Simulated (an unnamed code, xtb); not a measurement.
Stretching the Al1–H4 bond in Al2Br2H4 (SMILES [AlH2][Br].[AlH2][Br]) (multiplicity 1 held, fragments rigid). Energies count from the point at 1.566 Å.
Geometry at that point (charge 0, multiplicity 1):
| atom | x (Å) | y (Å) | z (Å) |
|---|---|---|---|
| Al | 1.7122 | 0.0132 | -0.0090 |
| Al | -1.7122 | -0.0133 | -0.0124 |
| Br | -0.0139 | 1.7980 | -0.0054 |
| H | 2.4186 | 0.0267 | 1.3889 |
| H | 2.3937 | 0.0103 | -1.4194 |
| Br | 0.0139 | -1.7979 | 0.0153 |
| H | -2.4214 | -0.0107 | 1.3842 |
| H | -2.3908 | -0.0267 | -1.4241 |

| level | energy at R = 5.012 Å (kcal/mol) | cost |
|---|---|---|
| GFN2-xTB | 116.82 | - |
| R-HF/def2-SVP | 160.94 | - |
| U-HF/def2-SVP | 70.39 | - |
| R-MP2/def2-SVP | 117.63 | - |
| U-MP2/def2-SVP | 83.38 | - |
| R-SCS-MP2/def2-SVP | 110.67 | - |
| U-SCS-MP2/def2-SVP | 86.14 | - |
| R-CCSD/def2-SVP | 94.17 | - |
| U-CCSD/def2-SVP | 86.61 | - |
| R-CCSD(T)/def2-SVP | 77.22 | - |
| U-CCSD(T)/def2-SVP | 86.61 | - |
| CASSCF(2,2)/def2-SVP | 79.21 | - |
| SC-NEVPT2 on CASSCF(2,2)/def2-SVP | 82.79 | ×1 |
| FIC-MRCISD+Q on CASSCF(2,2)/def2-SVP | 86.57 | ×1 |

The rows run from 70.39 (U-HF/def2-SVP) to 160.94 kcal/mol (R-HF/def2-SVP). In def2-SVP the value moves R-HF 160.94, R-MP2 117.63, R-CCSD 94.17, R-CCSD(T) 77.22, a shift of -83.72 from R-HF to R-CCSD(T). At this length restricted coupled cluster breaks down: R-CCSD ends too high and R-CCSD(T) too low (U-CCSD(T) gives 86.61 and FIC-MRCISD+Q 86.57 kcal/mol), which is a failure of the method on a closed-shell reference and not the bond's true energy.

R- and RO- levels are restricted; in cc, def2 and unpolarised 6-31G sets they are followed outwards from rest. Unrestricted levels (U-) break spin symmetry where that is lower. Active spaces are followed from a long bond inwards. Levels need not reach the same state.

Correlated levels freeze the cores. Filled d and f shells under p-block atoms count as core.

Doubts at one or more of the structures used: a restricted determinant that unrestricted orbitals would lower (R-HF/def2-SVP, R-MP2/def2-SVP, R-SCS-MP2/def2-SVP, R-CCSD/def2-SVP, R-CCSD(T)/def2-SVP); a spin-contaminated determinant (U-HF/def2-SVP, U-MP2/def2-SVP, U-SCS-MP2/def2-SVP, U-CCSD/def2-SVP, U-CCSD(T)/def2-SVP); other coupled-cluster roots lie near (R-CCSD/def2-SVP, R-CCSD(T)/def2-SVP); T1 above 0.05 (R-CCSD/def2-SVP, R-CCSD(T)/def2-SVP).

Run with the unnamed code (Gaussian basis) for Hartree–Fock, density functionals and correlated methods; xtb for the GFN methods. Each number belongs to the level named beside it. The GFN methods have no spin term and hold the electronic entropy of 300 K.

Costs are rough ratios of core time to FIC-NEVPT4(SD) on CASSCF(2,2)/def2-SVP (about 30 s over the structures, on one shared machine); a dash marks a level with no comparable run of its own.

The unnamed code is a quantum-chemistry and plane-wave program.
